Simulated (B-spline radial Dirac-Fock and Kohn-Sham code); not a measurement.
# Magnetic form factor of the 5f shell of Am⁸⁺

System: the Am⁸⁺ ion in the configuration [Xe] 4f14 5d10 5f3 6s2 6p4.

The computed values come from a radial finite-basis atomic code: Dirac-Fock densities. ⟨j_K⟩ is the integral of the 5f radial density with the spherical Bessel function j_K(4πsr), s = sin θ/λ.

```tsv
s (Å⁻¹)	⟨j0⟩	⟨j2⟩	⟨j4⟩	⟨j6⟩
0	1.0000	0.0000	0.0000	0.0000
0.05	0.9764	0.0094	0.0000	0.0000
0.1	0.9088	0.0357	0.0005	0.0000
0.15	0.8061	0.0741	0.0025	0.0001
0.2	0.6807	0.1177	0.0071	0.0003
0.25	0.5462	0.1596	0.0151	0.0009
0.3	0.4148	0.1941	0.0266	0.0023
0.35	0.2960	0.2175	0.0411	0.0048
0.4	0.1954	0.2284	0.0573	0.0086
0.45	0.1155	0.2274	0.0737	0.0139
0.5	0.0561	0.2164	0.0888	0.0205
0.6	-0.0104	0.1747	0.1109	0.0361
0.7	-0.0283	0.1233	0.1190	0.0521
0.8	-0.0211	0.0762	0.1142	0.0648
0.9	-0.0050	0.0399	0.1005	0.0726
1	0.0108	0.0156	0.0822	0.0748
1.1	0.0225	0.0016	0.0630	0.0724
1.2	0.0292	-0.0046	0.0453	0.0664
1.4	0.0305	-0.0036	0.0186	0.0493
1.6	0.0232	0.0038	0.0041	0.0316
```

Radial moments of the shell: ⟨r²⟩ = 1.296, ⟨r⁴⟩ = 2.732, ⟨r⁶⟩ = 8.677 in powers of bohr.
